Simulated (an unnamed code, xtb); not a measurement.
One start relaxed at several levels (xtb for GFN2-xTB, else the unnamed code in def2-TZVP; the unnamed code runs restricted): Si(Me)2Cl2 (intended: SMILES C[Si](C)(Cl)Cl), torsions set: C1-Si2-C3-H9 = 60 deg, H6-C1-Si2-C3 = -60 deg.

```xyz
11

C      1.1077     0.8502    -0.8348
Si     0.0974     0.1943     0.6368
C     -1.2172    -1.0729     0.1065
Cl     1.3574    -0.6802     1.9726
Cl    -0.8231     1.7578     1.5551
H      1.6297     0.0458    -1.3445
H      0.4671     1.3386    -1.5650
H      1.8482     1.5754    -0.5127
H     -0.7627    -1.9344    -0.3761
H     -1.7828    -1.4359     0.9592
H     -1.9217    -0.6385    -0.5969
```
Charge 0, spin multiplicity 1.

Bonds are judged by distance (1.2 times the sum of covalent radii, 1.32 for bridging hydrogen, 1.5 where pieces are held stiffly; atoms across a flat four-ring of two O, N, S or halogen bridges, and doubly bridged s-block atoms, are not joined).

```json
[
 {"level": "GFN2-xTB", "first stationary point": "minimum", "lowering from it (kcal/mol)": "0.0", "final structure": "same bonds", "point group": "C2v", "Cl–Si bonds (Å)": "2.033", "C–Si bonds (Å)": "1.901", "C–H bonds (Å)": "1.086 to 1.087", "lowest mode (cm⁻¹)": "96", "rough cost (core-s, shared machine)": "-"},
 {"level": "PBE", "first stationary point": "minimum", "lowering from it (kcal/mol)": "0.0", "final structure": "same bonds", "point group": "C2v", "Cl–Si bonds (Å)": "2.076", "C–Si bonds (Å)": "1.864", "C–H bonds (Å)": "1.098 to 1.100", "lowest mode (cm⁻¹)": "150", "rough cost (core-s, shared machine)": "400"},
 {"level": "PBE0", "first stationary point": "minimum", "lowering from it (kcal/mol)": "0.0", "final structure": "same bonds", "point group": "C2v", "Cl–Si bonds (Å)": "…", "C–Si bonds (Å)": "…", "C–H bonds (Å)": "…", "lowest mode (cm⁻¹)": "…", "rough cost (core-s, shared machine)": "700"}
]
```

Task: Estimate the withheld PBE0 entries.

Result: 
- PBE0, Cl–Si bonds (Å): 2.059
- PBE0, C–Si bonds (Å): 1.852
- PBE0, C–H bonds (Å): 1.091 to 1.093
- PBE0, lowest mode (cm⁻¹): 157
